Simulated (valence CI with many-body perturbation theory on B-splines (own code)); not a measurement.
## Md LIII: magnetic and hyperfine properties of the levels

Calculated by relativistic CI+MBPT: three valence electrons over a frozen Dirac-Fock core [Kr] 4d10, a basis of 8 s, 8 p, 9 d, 9 f, 6 g, 3 h, 2 i functions for each j, with the one-electron correlation potential Σ1, the two-electron term Σ2, the three-electron term Σ3, Breit, model QED; selected CI, second order for the rest, scaled by the run's own slope (own B-spline code, finite nucleus).

The last digits are not significant, and no measured levels were compared; by estimate large intervals hold to a few tenths of a per cent, small ones and those within an open d or f shell to about a per cent. Core correlation moves these levels by up to 8400 cm⁻¹, and in measured spectra 5 to 20 % of such shifts remained as error; rates that hang on mixing are uncertain with them. Only levels of the ground parity were solved; by the run's estimate the other parity begins above the list, which can be wrong where configurations are misplaced.

A/g_I is the dipole constant over the nuclear g factor μ/I (μ in nuclear magnetons, uniformly magnetised nucleus), B/Q the quadrupole constant per barn. Both hold the static response of the core; the bare values leave it out. Large factors of s and p1/2 electrons are usually good to 5 to 10 %; those of open d and f shells near neutrality can be off by tens of per cent, and small factors of p3/2, d and f electrons come from cancelling terms and can be off by a factor of two or in sign, in half-filled shells by more. B is blank for J = 1/2, where it vanishes, and for nearly pure S terms. Energies count from the lowest level.

Levels are named by their leading jj configuration (3d3/2^4 stands for four electrons in 3d with j = 3/2), which in mixed levels can hold well under half, so a name can repeat and another be missing. Letters in brackets count levels of one name in rising energy.

| Level | E (eV) | g | A/g_I (MHz) | A/g_I bare | B/Q (MHz/b) | B/Q bare |
| --- | --- | --- | --- | --- | --- | --- |
| (4f5/2^3) J=9/2 | 0.000 | 0.813 | 19200 | 18900 | 2090 | 1930 |
| (4f5/2^3) J=3/2 | 8.469 | 0.801 | 19400 | 19000 | -1080 | -993 |
| (4f5/2^3) J=5/2 | 13.958 | 0.803 | 19300 | 18900 | 1480 | 1370 |
| (4f5/2^2 4f7/2) J=11/2 [a] | 23.030 | 0.975 | 14300 | 14600 | 6440 | 5770 |
| (4f5/2^2 4f7/2) J=9/2 [a] | 27.427 | 0.990 | 14300 | 14700 | -6190 | -5680 |
| (4f5/2^2 4f7/2) J=13/2 | 30.445 | 0.998 | 14100 | 14400 | 21300 | 19300 |
| (4f5/2^2 4f7/2) J=5/2 [a] | 30.668 | 0.994 | 13500 | 13700 | -12800 | -11700 |
| (4f5/2^2 4f7/2) J=3/2 [a] | 30.983 | 1.260 | 6360 | 7680 | -7280 | -6780 |
| (4f5/2^2 4f7/2) J=7/2 [a] | 31.096 | 0.986 | 14400 | 14700 | -14600 | -13400 |
| (4f5/2^2 4f7/2) J=15/2 | 34.415 | 1.015 | 13800 | 14300 | 36400 | 32900 |
| (4f5/2^2 4f7/2) J=7/2 [b] | 34.968 | 1.061 | 11400 | 11900 | 6580 | 5850 |
| (4f5/2^2 4f7/2) J=1/2 | 37.468 | 0.229 | 40800 | 38800 |  |  |
| (4f5/2^2 4f7/2) J=5/2 [b] | 37.487 | 1.085 | 11600 | 12200 | 14100 | 13000 |
| (4f5/2^2 4f7/2) J=3/2 [b] | 37.601 | 1.040 | 13200 | 13800 | 4810 | 4480 |
| (4f5/2^2 4f7/2) J=11/2 [b] | 37.837 | 1.034 | 12800 | 13300 | 14100 | 12600 |
| (4f5/2^2 4f7/2) J=9/2 [b] | 40.877 | 1.063 | 11900 | 12400 | 15600 | 14000 |
| (4f5/2 4f7/2^2) J=13/2 [a] | 49.582 | 1.047 | 11700 | 12100 | 14600 | 13100 |
| (4f5/2^2 4f7/2) J=7/2 [c] | 53.211 | 1.214 | 7710 | 8870 | 27100 | 24500 |
| (4f5/2 4f7/2^2) J=9/2 [a] | 53.952 | 1.069 | 11800 | 12400 | -9620 | -8680 |
| (4f5/2 4f7/2^2) J=15/2 | 55.024 | 1.073 | 11400 | 12000 | 26400 | 23800 |
| (4f5/2 4f7/2^2) J=11/2 [a] | 55.293 | 1.091 | 10400 | 10900 | 2530 | 2080 |
| (4f5/2 4f7/2^2) J=7/2 [a] | 55.692 | 1.081 | 11100 | 11700 | -9050 | -8230 |
| (4f5/2 4f7/2^2) J=3/2 [a] | 56.691 | 1.283 | 3710 | 4860 | -2560 | -2240 |
| (4f5/2 4f7/2^2) J=5/2 [a] | 59.247 | 1.168 | 8350 | 9250 | -15400 | -14000 |
| (4f5/2 4f7/2^2) J=9/2 [b] | 59.558 | 1.097 | 9830 | 10400 | 9880 | 8900 |
| (4f5/2 4f7/2^2) J=1/2 | 61.436 | 0.417 | 32400 | 30800 |  |  |
| (4f5/2 4f7/2^2) J=11/2 [b] | 61.515 | 1.084 | 11400 | 12100 | 4400 | 3960 |
| (4f5/2 4f7/2^2) J=13/2 [b] | 62.250 | 1.048 | 12300 | 12800 | 18400 | 16800 |
| (4f5/2 4f7/2^2) J=17/2 | 63.260 | 1.051 | 12000 | 12500 | 49000 | 44500 |
| (4f5/2 4f7/2^2) J=3/2 [b] | 63.892 | 0.999 | 13800 | 14100 | 12700 | 11400 |
| (4f5/2 4f7/2^2) J=5/2 [b] | 65.453 | 0.974 | 15300 | 15600 | -1060 | -837 |
| (4f5/2 4f7/2^2) J=7/2 [b] | 68.206 | 1.154 | 6480 | 7030 | 34700 | 31500 |
| (4f5/2 4f7/2^2) J=9/2 [c] | 70.605 | 1.071 | 12000 | 12700 | 8180 | 7530 |
| (4f5/2 4f7/2^2) J=7/2 [c] | 73.434 | 1.052 | 13100 | 13800 | 9450 | 8610 |
| (4f7/2^3) J=15/2 | 78.084 | 1.095 | 9750 | 10300 | 22400 | 20200 |
| (4f7/2^3) J=9/2 | 81.933 | 1.114 | 9580 | 10200 | -9180 | -8230 |
| (4f5/2 4f7/2^2) J=5/2 [c] | 82.384 | 1.017 | 14700 | 15300 | 28300 | 25700 |
| (4f7/2^3) J=11/2 | 84.870 | 1.119 | 9440 | 10100 | 4130 | 3760 |
| (4f7/2^3) J=3/2 | 85.257 | 1.102 | 9590 | 10100 | -15200 | -13700 |
| (4f7/2^3) J=5/2 | 96.183 | 0.987 | 12400 | 12500 | 28800 | 26000 |

Time and hardware: the run behind this needed 76 s of wall time on one thread of Intel Xeon at 2.3 GHz. The host was shared, so the time is rough.
